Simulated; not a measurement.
Molecule: Mg2, charge 0, multiplicity 1. SMILES: [Mg].[Mg]
Coordinates optimised at B3LYP-D3(BJ)/def2-TZVP:
```
Mg
Mg 1 3.6611
```
Charge 0, spin multiplicity 1.

Parts of the frozen-core correlation energy in STO-3G (hartree). Frozen orbitals: 10; correlated occupied orbitals by spin: 2 and 2; virtual: 6 and 6. Spin-orbit coupling is left out. No relativistic terms.

| term | value |
|---|---|
| reference (HF) | -394.01773 |
| MP2 opposite-spin | ___ |
| MP2 same-spin | ___ |
| CCSD correlation | ___ |
| (T) | -0.00002 |
| FCI minus CCSD(T) | -0.00002 |
| T1 diagnostic | 0.003 |
| largest doubles amplitude | 0.078 |

Q: Some entries are withheld; supply them.

A: 
- MP2 opposite-spin, value: -0.04074
- MP2 same-spin, value: -0.00023
- CCSD correlation, value: -0.07200
